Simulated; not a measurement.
Geometry optimisation, DFT PBE, scalar-relativistic, plane waves, PAW.

Input file:

```yaml
crystal:
  lattice:
    - [11.18, 0.0, 0.0]
    - [0.0, 16.77, 0.0]
    - [0.0, 0.0, 19.385]
  atoms:
    - { symbol: Rb, position: [0.25, 0.1666667, 0.0515863] }
    - { symbol: Rb, position: [0.75, 0.1666667, 0.0515863] }
    - { symbol: Rb, position: [0.25, 0.5, 0.0515863] }
    - { symbol: Rb, position: [0.75, 0.5, 0.0515863] }
    - { symbol: Rb, position: [0.25, 0.8333333, 0.0515863] }
    - { symbol: Rb, position: [0.75, 0.8333333, 0.0515863] }
    - { symbol: Rb, position: [0.0, 0.0, 0.1957699] }
    - { symbol: Rb, position: [0.5, 0.0, 0.1957699] }
    - { symbol: Rb, position: [0.0, 0.3333333, 0.1957699] }
    - { symbol: Rb, position: [0.5, 0.3333333, 0.1957699] }
    - { symbol: Rb, position: [0.0, 0.6666667, 0.1957699] }
    - { symbol: Rb, position: [0.5, 0.6666667, 0.1957699] }
    - { symbol: Rb, position: [0.25, 0.1666667, 0.3399536] }
    - { symbol: Rb, position: [0.75, 0.1666667, 0.3399536] }
    - { symbol: Rb, position: [0.25, 0.5, 0.3399536] }
    - { symbol: Rb, position: [0.75, 0.5, 0.3399536] }
    - { symbol: Rb, position: [0.25, 0.8333333, 0.3399536] }
    - { symbol: Rb, position: [0.75, 0.8333333, 0.3399536] }
    - { symbol: Rb, position: [0.0, 0.0, 0.4841372] }
    - { symbol: Rb, position: [0.5, 0.0, 0.4841372] }
    - { symbol: Rb, position: [0.0, 0.3333333, 0.4841372] }
    - { symbol: Rb, position: [0.5, 0.3333333, 0.4841372] }
    - { symbol: Rb, position: [0.0, 0.6666667, 0.4841372] }
    - { symbol: Rb, position: [0.5, 0.6666667, 0.4841372] }
    - { symbol: C, position: [0.166796, 0.2193421, 0.5610008] }
    - { symbol: H, position: [0.1362633, 0.2772903, 0.5795718] }
    - { symbol: H, position: [0.107103, 0.1724983, 0.5795718] }
    - { symbol: H, position: [0.2573181, 0.2076751, 0.5795718] }
basis:
  ecutwfc: 420.0
kpoints:
  mp_grid: { grid: [2, 1, 1] }
hamiltonian:
  xc: pbe
scf:
  occupations: { method: gaussian, width: 0.1 }
  lower_state_search: "off"
relax:
  f_tol: 0.03
  max_steps: 60
  adjacent_minimum: "off"
  constraints: [{ sites: [0, 1, 2, 3, 4, 5] }]
```

Command:

```bash
$ dft run input.yaml --threads 4 --pin off --max-ram 10240MiB --backend cpu --events-out ev --progress --plain --runs-dir out
```

Where does it end, and by what steps?

The run converged. The force dipped under the threshold on the way, but the program's further checks kept it going. Limits of this set-up: coarse k mesh, slab without dipole correction, odd electron count without spin. After 16 steps the energy has fallen by 0.732 eV; H26 moved furthest, 1.37 Å. Joined: Rb13–C25 (4.47 → 3.05 Å), Rb13–H27 (4.91 → 2.92 Å), Rb13–H28 (4.70 → 2.99 Å), Rb21–H27 (3.48 → 2.92 Å), Rb22–C25 (4.44 → 3.06 Å).

```
step  energy less start (eV)  largest force component (eV/Å)  accepted
   0                  0.0000                           0.914       yes
   1                 -0.1025                           0.395       yes
   2                 -0.1859                           0.477       yes
   3                 -0.2929                           0.442       yes
   4                 -0.4015                           0.150       yes
   5                 -0.4947                           0.071       yes
   6                 -0.5580                           0.088       yes
   7                 -0.6182                           0.095       yes
   8                 -0.6500                           0.396       yes
   9                 -0.6926                           0.169       yes
  10                 -0.7164                           0.055       yes
  11                 -0.7177                           0.374       yes
  12                 -0.7265                           0.096       yes
  13                 -0.7292                           0.020       yes
  14                 -0.7306                           0.011       yes
  15                 -0.7315                           0.005       yes
  16                 -0.7319                           0.004       yes
```

```xyz
28
Lattice="11.1800 0.0000 0.0000 0.0000 16.7700 0.0000 0.0000 0.0000 19.3850" Properties=species:S:1:pos:R:3
Rb 2.795 2.795 1.000
Rb 8.385 2.795 1.000
Rb 2.795 8.385 1.000
Rb 8.385 8.385 1.000
Rb 2.795 13.975 1.000
Rb 8.385 13.975 1.000
Rb -0.010 0.054 4.145
Rb 5.595 0.043 4.138
Rb -0.015 5.579 4.095
Rb 5.581 5.571 4.078
Rb -0.072 11.168 4.048
Rb 5.660 11.185 4.043
Rb 2.787 2.877 7.474
Rb 8.342 2.846 7.408
Rb 2.803 8.570 7.022
Rb 8.323 8.313 7.383
Rb 2.802 13.924 7.087
Rb 8.417 13.860 7.186
Rb 0.119 -0.100 10.236
Rb 5.668 -0.272 10.213
Rb 0.412 5.577 10.126
Rb 4.968 5.407 10.235
Rb 0.069 11.211 10.254
Rb 5.488 11.176 10.274
C 2.579 3.505 10.449
H 2.459 3.695 11.540
H 1.662 2.933 10.166
H 3.397 2.748 10.395
```

Time of the run: 4.4 min on 4 threads of Arm Neoverse V1 (shared host), peak memory 4.9 GiB.
